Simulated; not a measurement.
Au(tfac)(C3H6) (C8H10AuF3O2) was relaxed with PBE-D4 (def2-SVP) in these states: charge +1 doublet, neutral singlet. The geometries follow in no particular order.

In the def2 sets Au takes a core potential; there is no spin–orbit coupling.

A:

```xyz
24

Au    0.771   -0.838   -0.478
O     0.467    1.209    0.226
C    -0.461    1.655    0.978
C    -0.400    3.133    1.307
C    -1.530    0.895    1.524
C    -1.735   -0.477    1.321
C    -2.981   -1.081    2.020
F    -4.114   -0.484    1.572
F    -2.923   -0.879    3.360
F    -3.087   -2.398    1.799
O    -1.052   -1.310    0.646
H     0.452    3.601    0.779
H    -0.278    3.280    2.400
H    -1.343    3.640    1.015
H    -2.255    1.425    2.156
C     1.735   -2.378   -1.516
C     2.447   -1.149   -1.725
C     2.425   -0.387   -3.029
H     1.096   -2.787   -2.319
H     2.117   -3.126   -0.800
H     3.349   -0.981   -1.107
H     2.515    0.706   -2.862
H     3.288   -0.693   -3.661
H     1.497   -0.575   -3.605
```

B:

```xyz
24

Au   -0.3492   -0.9488   -0.3824
O    -0.3551    0.9600   -1.1987
C     0.1500    2.0577   -0.7799
C    -0.0085    3.2353   -1.7061
C     0.8243    2.2368    0.4593
C     0.9968    1.2257    1.4072
C     1.8519    1.5494    2.6924
F     2.1566    2.8519    2.7493
F     2.9791    0.8307    2.6357
F     1.1544    1.2101    3.7789
O     0.5987    0.0197    1.4152
H    -0.8935    3.0991   -2.3545
H     0.8931    3.2811   -2.3571
H    -0.0730    4.1865   -1.1457
H     1.2310    3.2286    0.6883
C    -0.4381   -2.9170    0.5051
C    -0.7267   -3.1238   -0.8556
C    -2.0959   -3.3287   -1.4219
H    -1.2534   -2.9019    1.2503
H     0.5781   -3.1001    0.8933
H     0.1213   -3.3767   -1.5217
H    -2.2198   -2.8474   -2.4121
H    -2.2180   -4.4225   -1.6008
H    -2.9040   -3.0055   -0.7384
```

Task: Judge from the bond lengths which geometry belongs to which state (an estimate).

Result: A is the neutral singlet (Au1–C17 2.112 Å, Au1–O2 2.186 Å, Au1–C16 2.092 Å); B is the charge +1 doublet (Au1–C17 2.258 Å, Au1–O2 2.076 Å, Au1–C16 2.161 Å).

Run times: of two timed runs behind this (PBE-D4/def2-SVP relaxation; inputs of 24 atoms), the shorter took 28 s of wall time and the longer 6.3 min, on 6 threads of Intel Xeon at 2.5 GHz. Launch command: `dft run in.yaml --threads 6 --pin off --events-out ev --progress --plain --max-ram 7833MiB`. The hosts were shared, so the times are rough. The program was a development build.
